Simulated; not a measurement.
Reactions of CH₆AlNO, SMILES `C[O][AlH][NH2]`.

Gas-phase electronic energies from the program, PBE0-D4/def2-TZVP geometries. CCSD(T)/CBS is the MP2 limit (def2-TZVPP, def2-QZVPP) plus CCSD(T) − MP2 in def2-TZVPP, frozen cores. This one scheme is used for every species. Functionals use def2-TZVPP. For Br outer-core shells are correlated without core-valence functions, which leaves a few kJ/mol of doubt a bond. Scalar relativity is left out up to krypton. One conformer a species, not always the lowest.

```json
{"reaction": "`C[O][AlH][NH2]` + HBr → `[NH2][AlH][Br]` + CH₃OH", "ωB97M-V (eV)": "-0.38", "ωB97X-V (eV)": "-0.37", "r2SCAN-D4 (eV)": "-0.38", "PBE-D4 (eV)": "-0.39"}
{"reaction": "`C[O][AlH][NH2]` + `[SiH3]S` → `C[O][AlH][SiH2]S` + NH₃", "ωB97M-V (eV)": "0.92", "ωB97X-V (eV)": "0.87", "r2SCAN-D4 (eV)": "0.85", "PBE-D4 (eV)": "0.66"}
{"reaction": "`C[O][AlH][NH2]` + `O[SiH2][SiH3]` → `[NH2][AlH][O][SiH2][SiH3]` + CH₃OH", "ωB97M-V (eV)": "-0.32", "ωB97X-V (eV)": "-0.32", "r2SCAN-D4 (eV)": "-0.31", "PBE-D4 (eV)": "-0.30"}
{"reaction": "`C[O][AlH][NH2]` + `O[SiH]` → `CO[SiH]` + `[NH2][AlH][OH]`", "ωB97M-V (eV)": "-0.13", "ωB97X-V (eV)": "-0.12", "r2SCAN-D4 (eV)": "-0.13", "PBE-D4 (eV)": "-0.14"}
{"reaction": "`C[O][AlH][NH2]` + `OC1NCS1` → `CN1CSC1O` + `[NH2][AlH][OH]`", "ωB97M-V (eV)": "-0.70", "ωB97X-V (eV)": "-0.68", "r2SCAN-D4 (eV)": "-0.70", "PBE-D4 (eV)": "-0.69"}
{"reaction": "`C[O][AlH][NH2]` + `C[SiH2]C` → `C[SiH](C)[AlH][NH2]` + CH₃OH", "ωB97M-V (eV)": "1.50", "ωB97X-V (eV)": "1.44", "r2SCAN-D4 (eV)": "1.45", "PBE-D4 (eV)": "1.22"}
```

(1) Give the CCSD(T)/CBS values in the same order. (Estimate.)

Largest T1 diagnostic: 0.016, for `O[SiH]`.

## Answers

(1) Computed: -0.39, 0.87, -0.34, -0.13, -0.74, 1.44 eV.

Wall-clock times of runs on species here (2 to 15 atoms): PBE-D4/def2-TZVPP single point (16 runs), 0.4 to 7 s each on 2 to 4 threads, plus one NVIDIA H100 GPU for one of the runs; PBE0-D4/def2-TZVP vibrational analysis (12 runs), 3.5 s to 3.9 min each on 2 to 4 threads. They ran on various AMD EPYC and Arm Neoverse processors (where recorded). Some hosts and some GPUs were shared with other jobs. The program was a development build.
